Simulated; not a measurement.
Values are calculated unless marked as measured or tabulated.
Species: Ga. Configuration: [Ar] 3d10 4s2 4p1.

Level of theory: Dirac Kohn-Sham, PBEsol, spin-unpolarised, spherical densities, finite nucleus; open shells fill j = l - 1/2 first; Fermi nuclear charge, rms radius 3.9973 fm (a radial shooting solver on a logarithmic mesh with Libxc functionals).

Energy parts (hartree):
| part | energy |
|---|---|
| total | -1942.53210 |
| kinetic | 1980.89472 |
| electron-nucleus | -4688.87157 |
| Hartree | 839.47836 |
| exchange-correlation | -74.03361 |

Orbitals (lengths in bohr, moments of r in powers of bohr):
orbital  occ.  eigenvalue (hartree)      <r>       <r^4>
1s1/2       2             -375.5057  0.04863  0.00002605
2s1/2       2             -46.32777   0.2177    0.005447
2p1/2       2             -41.02265   0.1884    0.003851
2p3/2       4             -40.00774   0.1919    0.004096
3s1/2       2              -5.42631   0.6522      0.3928
3p1/2       2              -3.71262   0.6722      0.5011
3p3/2       4              -3.57928   0.6831      0.5346
3d3/2       4              -0.71162   0.8072       1.992
3d5/2       6              -0.69465   0.8136       2.068
4s1/2       2              -0.32756    2.342       70.87
4p1/2       1              -0.09610    3.354       374.7
4p3/2       0              -0.09177    3.422       407.0

The highest occupied level is 4p1/2 at -2.615 eV. The electron density at the nucleus is 2.819e+04 e/bohr^3. For comparison, the ionisation energy in NIST's Atomic Spectra Database is 5.999 eV (measured). In exact Kohn-Sham theory the highest level is minus the ionisation energy, but local and semilocal functionals leave it too shallow, through self-interaction and a potential that decays too fast; potentials with the right tail come closer. The density falls to 0.001 e/bohr^3 at r = 4.40 bohr.

Beside tabulated values, note that spin-unpolarised runs miss the spin-polarisation part of the exchange energy of open shells.

Time and hardware: the run behind this needed 0.16 s (wall time) on one thread (processor not recorded).
